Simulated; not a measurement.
Reactions of CH7FOSi2 (`C[Si](O)(F)[SiH3]`).

Program: an electronic-structure code. Geometries: PBE0-D4/def2-TZVP. ΔE: electronic, gas phase. CCSD(T)/CBS is the MP2 limit (def2-TZVPP, def2-QZVPP) plus CCSD(T) − MP2 in def2-TZVPP, frozen cores. This one scheme is used for every species. Functionals use def2-TZVPP. Elements past krypton have def2 core potentials. For Br, Cd, Ge, Se, Sn outer-core shells are correlated without core-valence functions, which leaves a few kJ/mol of doubt a bond. Scalar relativity is left out up to krypton. Each species was taken in one conformer, which may not be the lowest.

```json
{"reaction": "`C[Si](O)(F)[SiH3]` + `[F][AlH][Br]` → `C[SiH](O)[SiH3]` + `[F][Al]([F])[Br]`", "PBE0-D4 (kJ/mol)": "-13", "r2SCAN-D4 (kJ/mol)": "-15", "MP2/CBS(def2) (kJ/mol)": "-20", "CCSD(T)/CBS(def2) (kJ/mol)": "-17"}
{"reaction": "`C[Si](O)(F)[SiH3]` + HCl → `O[Si](F)([SiH3])Cl` + CH₄", "PBE0-D4 (kJ/mol)": "-111", "r2SCAN-D4 (kJ/mol)": "-115", "MP2/CBS(def2) (kJ/mol)": "-116", "CCSD(T)/CBS(def2) (kJ/mol)": "-111"}
{"reaction": "`C[Si](O)(F)[SiH3]` + `[Cl][SnH2][SeH]` → `C[Se][SnH2][Cl]` + `O[SiH](F)[SiH3]`", "PBE0-D4 (kJ/mol)": "60", "r2SCAN-D4 (kJ/mol)": "63", "MP2/CBS(def2) (kJ/mol)": "55", "CCSD(T)/CBS(def2) (kJ/mol)": "57"}
{"reaction": "`C[Si](O)(F)[SiH3]` + `C=C(N)O` → `C[Si](N)(O)[SiH3]` + `C=C(O)F`", "PBE0-D4 (kJ/mol)": "114", "r2SCAN-D4 (kJ/mol)": "116", "MP2/CBS(def2) (kJ/mol)": "125", "CCSD(T)/CBS(def2) (kJ/mol)": "119"}
{"reaction": "`C[Si](O)(F)[SiH3]` + `B[CH](Cl)[GeH3]` → `C[Si](O)(F)Cl` + `B[CH]([SiH3])[GeH3]`", "PBE0-D4 (kJ/mol)": "-204", "r2SCAN-D4 (kJ/mol)": "-211", "MP2/CBS(def2) (kJ/mol)": "-229", "CCSD(T)/CBS(def2) (kJ/mol)": "-215"}
{"reaction": "`C[Si](O)(F)[SiH3]` + `BNCS` → `BN[Si](C)(O)F` + `[SiH3]CS`", "PBE0-D4 (kJ/mol)": "-122", "r2SCAN-D4 (kJ/mol)": "-131", "MP2/CBS(def2) (kJ/mol)": "-148", "CCSD(T)/CBS(def2) (kJ/mol)": "-138"}
{"reaction": "`C[Si](O)(F)[SiH3]` → `FC[SiH2]O[SiH3]`", "PBE0-D4 (kJ/mol)": "172", "r2SCAN-D4 (kJ/mol)": "169", "MP2/CBS(def2) (kJ/mol)": "169", "CCSD(T)/CBS(def2) (kJ/mol)": "165"}
{"reaction": "`C[Si](O)(F)[SiH3]` + `O=C(O)O[SiH3]` → `C[Si](O)(O)F` + `O=C([SiH3])O[SiH3]`", "PBE0-D4 (kJ/mol)": "-93", "r2SCAN-D4 (kJ/mol)": "-106", "MP2/CBS(def2) (kJ/mol)": "-128", "CCSD(T)/CBS(def2) (kJ/mol)": "-120"}
{"reaction": "`C[Si](O)(F)[SiH3]` + H–F → `C[Si](O)(F)F` + SiH₄", "PBE0-D4 (kJ/mol)": "-164", "r2SCAN-D4 (kJ/mol)": "-182", "MP2/CBS(def2) (kJ/mol)": "-181", "CCSD(T)/CBS(def2) (kJ/mol)": "-178"}
{"reaction": "`C[Si](O)(F)[SiH3]` + `[OH][Cd][Br]` → `C[Si](O)(O)[SiH3]` + `[F][Cd][Br]`", "PBE0-D4 (kJ/mol)": "18", "r2SCAN-D4 (kJ/mol)": "19", "MP2/CBS(def2) (kJ/mol)": "26", "CCSD(T)/CBS(def2) (kJ/mol)": "22"}
```

Largest T1 diagnostic: 0.016, for `O=C([SiH3])O[SiH3]`.

Wall times of runs on species here (2 to 14 atoms): PBE0-D4/def2-TZVPP single point (29 runs), 0.15 to 6.5 s each on 2 to 4 threads, plus one NVIDIA H100 GPU for 3 of the runs; CCSD(T)/def2-QZVPP single point (5 runs), 0.75 to 20 s each on 2 threads, plus one NVIDIA H100 GPU for one of the runs; PBE0-D4/def2-TZVP relaxation (29 runs), 0.65 s to 7.6 min each on 2 to 4 threads, plus one NVIDIA H100 GPU for 4 of the runs; PBE0-D4/def2-TZVP vibrational analysis (22 runs), 1.2 s to 5 min each on 2 to 4 threads, plus one NVIDIA H100 GPU for one of the runs. They ran on various AMD EPYC, Arm Neoverse and Intel Xeon processors (where recorded). Some hosts and some GPUs were shared, and the program was a development build.
